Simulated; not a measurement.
Reactions of `CC[Se]C`.

Calculated with an electronic-structure code (gas phase, PBE0-D4/def2-TZVP geometries, no zero-point term in ΔE). CBS: MP2 limit from def2 TZ/QZ plus the TZ coupled-cluster correction, frozen cores. This one scheme is used for every species. def2 core potentials past Kr. For Se, Te, Ti outer-core shells are correlated without core-valence functions, which leaves a few kJ/mol of doubt a bond. Scalar relativity is left out up to krypton. One conformer a species, not always the lowest.

(1) Order these by ΔE at CCSD(T)/CBS, lowest first. (Estimate.)
A. `CC[Se]C` + `OC(O)=CCl` → `CC(Cl)=C(O)O` + `C[Se]C`
B. `CC[Se]C` + `C[SiH3]` → `CC[Se][SiH2]C` + CH₄
C. `CC[Se]C` + `FBF` → `C[Se]B(F)F` + `CC`
D. `CC[Se]C` + `[OH][Ti]([F])([Cl])[SeH]` → `C[O][Ti]([F])([Cl])[SeH]` + `CC[SeH]`
E. `CC[Se]C` + `OB(O)[TeH]` → `C[Te]B(O)O` + `CC[SeH]`

Largest T1 diagnostic: 0.023, for `[OH][Ti]([F])([Cl])[SeH]`.

## Answers

(1) B (-1.19 eV), C (-0.94 eV), E (-0.17 eV), A (+0.06 eV), D (+0.33 eV).

Wall times of runs on species here: PBE0-D4/def2-TZVP vibrational analysis (12 runs), 1.7 s to 2.8 min each. They ran on 2 to 4 threads of Arm Neoverse V1 or Arm Neoverse V2 (where recorded). Some shared hosts; development build.
